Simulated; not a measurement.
Reactions of CH3ClF2Ge (`[CH3][Ge]([F])([F])[Cl]`).

Computed with an electronic-structure code on PBE0-D4/def2-TZVP structures; ΔE is electronic, products minus reactants. CCSD(T)/CBS adds triple-zeta CCSD(T) − MP2 to the extrapolated MP2 energy (def2 sets, frozen cores). This one scheme is used for every species. For Ga, Ge outer-core shells are correlated without core-valence functions, which leaves a few kJ/mol of doubt a bond. Scalar relativity is left out up to krypton. One conformer a species, not always the lowest.

**Question.** Order these by ΔE at CCSD(T)/CBS, lowest first. (Estimate.)
A. `[CH3][Ge]([F])([F])[Cl]` + `[OH][Ge][SH]` → `C[O][Ge][SH]` + `[F][GeH]([F])[Cl]`
B. `[CH3][Ge]([F])([F])[Cl]` + acetylene → `C#[C][Ge]([F])([F])[Cl]` + CH₄
C. `[CH3][Ge]([F])([F])[Cl]` + `O[SiH](O)S[SiH](O)O` → `[CH3][Ge]([OH])([F])[F]` + `O[SiH](O)S[SiH](O)Cl`
D. `[CH3][Ge]([F])([F])[Cl]` + `[NH2][GaH2]` → `C[NH][GaH2]` + `[F][GeH]([F])[Cl]`

**Answer.** B (-3.5 kJ/mol), C (+34.9 kJ/mol), D (+98.2 kJ/mol), A (+118.6 kJ/mol).

Largest T1 diagnostic: 0.015, for `C[O][Ge][SH]`.

Wall times of runs on species here: PBE0-D4/def2-TZVP vibrational analysis (10 runs), 1.7 s to 2.2 min each. They ran on 2 to 4 threads of AMD EPYC 9R45 or Arm Neoverse V1 (where recorded). Some shared hosts; development build.
